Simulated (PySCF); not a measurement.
H$_{4}$BFOSi, singlet, geometry from GFN2-xTB; CAMB3LYP/6-31G, TDA (PySCF).

A correct input:

The PySCF input:
```python
from pyscf import gto, scf, dft, tdscf

mol = gto.Mole()
mol.atom = '''
    B     0.316395   -0.277107    0.338211
    F     1.632795   -0.440848    0.090193
    O    -0.146386   -0.839679    1.451191
    H     0.478471   -1.321368    2.000383
    Si   -0.858206    0.736435   -0.884581
    H    -2.221798    0.891999   -0.368858
    H    -0.986696    0.097274   -2.202483
    H    -0.361137    2.092615   -1.157229
'''
mol.basis = '6-31g'
mol.charge = 0
mol.spin = 0
mol.verbose = 4
mol.build()

mf = dft.RKS(mol)
mf.xc = 'camb3lyp'
mf.kernel()
td = mf.TDA()
td.nstates = 5
td.kernel()
td.analyze()
```

It converges to -491.73371 Eh.

Edit:
```diff
 td = mf.TDA()
-td.nstates = 5
+td.nstate = 5
 td.kernel()
```

**Question.** What happens when this is run?

**Answer.** td.nstate is no attribute, so the default of three states ran. The run ends without an error and gives excitation energies of 7.54, 8.47, 8.73 eV, where the correct input gives 7.54, 8.47, 8.73, 8.98, 9.50 eV.

Edit:
```diff
 mf.xc = 'camb3lyp'
+mf.max_cycle = 2
 mf.kernel()
```

**Question.** Predict the outcome of the edited job.

**Answer.** The response ran on an unconverged SCF. The run doesn't converge: `WARN: Ground state SCF is not converged`.

Edit:
```diff
 td.nstates = 5
+td.analyze()
 td.kernel()
-td.analyze()
```

**Question.** Predict the outcome of the edited job.

**Answer.** td.analyze() was called ahead of td.kernel(). The run stops with an error: `TypeError: unsupported operand type(s) for *: 'NoneType' and 'float'`.
